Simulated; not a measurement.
MP2, SCS-MP2 and SOS-MP2 from spin components

System: HO (SMILES [OH-]), charge -1, singlet, geometry from GFN2-xTB (a gas-phase anion, which may not be bound at this level). Level: MP2/pcseg-1 run with an electronic-structure code. Sums are taken with unrounded values, so a last digit can differ.

Here is a job for the program.
Input:
```yaml
crystal:
  periodic: [false, false, false]
  atoms:
    - {symbol: O, position_ang: [-0.00000000, -0.00000000, -0.10875384]}
    - {symbol: H, position_ang: [0.00000000, 0.00000000, 0.87003075]}
basis:
  gaussian:
    orbitals: pcseg-1.json
total_charge: -1
magnetization: {spin_polarized: false}
correlation: {method: mp2}
```
The basis file holds pcseg-1 in the JSON format of the Basis Set Exchange.

It gave an SCF energy of -75.328963 Eh, a same-spin correlation energy of -0.052681 Eh and an opposite-spin one of -0.147171 Eh.

Work out the MP2, SCS-MP2 (6/5 and 1/3) and SOS-MP2 (1.3 and 0) correlation and total energies.

MP2: -0.147171 + (-0.052681) = -0.199851 Eh, total -75.528814 Eh, as the program printed. SCS-MP2: 1.2 × (-0.147171) + (-0.052681)/3 = -0.194165 Eh, total -75.523128 Eh. SOS-MP2: 1.3 × (-0.147171) = -0.191322 Eh, total -75.520285 Eh. Opposite spins carry 74 % of the MP2 correlation; same-spin pairs are already kept apart by exchange.
